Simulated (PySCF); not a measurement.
## Where the electron goes

Compound: C6H13AlO.
Numbering: `[CH3:1][CH2:2][O:3][Al:4]1[CH2:5][CH2:6][CH2:7][CH2:8]1` (hydrogens: H9, H10, H11 on C1; H12, H13 on C2; H14, H15 on C5; H16, H17 on C6; H18, H19 on C7; H20, H21 on C8)

Cartesian coordinates in Å at the PBE0-D3(BJ)/def2-SVP level; atoms count from 1:
```xyz
21
C6H13AlO angstrom
C      3.1056    0.9383   -0.2524
C      2.9226   -0.2077    0.7243
O      1.6590   -0.7829    0.6633
Al     0.0189   -0.4808    0.3587
C     -1.4663   -1.7550    0.2811
C     -2.6488   -0.7659    0.2930
C     -2.3187    0.5186   -0.4928
C     -1.0038    1.1562   -0.0027
H      2.3907    1.7515   -0.0471
H      2.9452    0.5964   -1.2874
H      4.1224    1.3556   -0.1860
H      3.6784   -0.9892    0.5221
H      3.1217    0.1511    1.7527
H     -1.4422   -2.3138   -0.6733
H     -1.5323   -2.5110    1.0781
H     -3.5748   -1.2180   -0.1024
H     -2.8738   -0.4824    1.3381
H     -2.2147    0.2505   -1.5611
H     -3.1690    1.2207   -0.4409
H     -1.1770    1.7092    0.9402
H     -0.5893    1.8845   -0.7166
```

Method: PySCF, TDDFT CAM-B3LYP/def2-SVPD, vertical, gas phase, core orbitals frozen in the response.

Kohn–Sham orbitals with the atoms that hold most of them (Löwdin shares over 4%, at most four atoms; ? is withheld):

```csv
orbital,ε (eV),atoms
HOMO-3,-10.01,"O3 29%, C8 11%, C7 9%, C2 8%"
HOMO-2,-9.52,"O3 42%, C2 11%, Al4 8%, C5 7%"
HOMO-1,-9.42,?
HOMO,?,?
LUMO,0.50,"Al4 60%, O3 4%"
LUMO+1,0.86,"Al4 42%, O3 17%, C8 10%, C5 9%"
LUMO+2,1.62,"C1 14%, C2 9%, C6 8%, H11 7%"
```

(1) Which atoms hold the HOMO, and with what shares?

(2) Which atoms hold the HOMO-1, and with what shares?

(3) What is the HOMO energy, and the HOMO–LUMO gap?

## Answers

(1) C8 (bonded to Al, C and 2 H) 26%; C5 (bonded to Al, C and 2 H) 23%; Al4 (bonded to 2 C and O) 16%; O3 (bonded to Al and C) 7%. By element: carbon 49% or more, aluminium 16%, oxygen 7%.

(2) O3 (bonded to Al and C) 37%; C2 (bonded to C, O and 2 H) 13%; C5 (bonded to Al, C and 2 H) 10%; Al4 (bonded to 2 C and O) 8%. By element: oxygen 37%, carbon 23% or more, aluminium 8%.

(3) ε(HOMO) = -8.11 eV; the gap is 8.61 eV (0.3165 hartree).

The HOMO–LUMO gap is 8.61 eV. Where does the response calculation put the lowest singlet, and from which orbitals?

S1 is at 5.40 eV (f = 0.0003), 3.21 eV below the gap, made of HOMO→LUMO+1 (93%). Its leading pair isn't HOMO and LUMO; the energies of that pair differ by 8.97 eV. Without the coupling terms of the response equations the lowest excitation would equal the gap.

One configuration dominates each of S1 and S2. Which, and how do the shares of the two leading atoms of either orbital change from the occupied to the empty one?

- S1 (5.40 eV, f 0.0003), HOMO→LUMO+1 (93%): C8 26% → 10%, C5 23% → 9%, Al4 16% → 42%, O3 7% → 17%
- S2 (5.88 eV, f 0.032), HOMO→LUMO (87%): C8 26% → at most 4%, C5 23% → at most 4%, Al4 16% → 60%, O3 7% → 4%

Löwdin shares depend on the basis, the more so with diffuse functions.

One conformer stands for the species.

Cost: the TDDFT CAM-B3LYP/def2-SVPD run behind this (21 atoms in its input) took 5 min (wall time) on one thread of Arm Neoverse N1, with a peak memory of 1.3 GiB. The host was shared with other jobs.
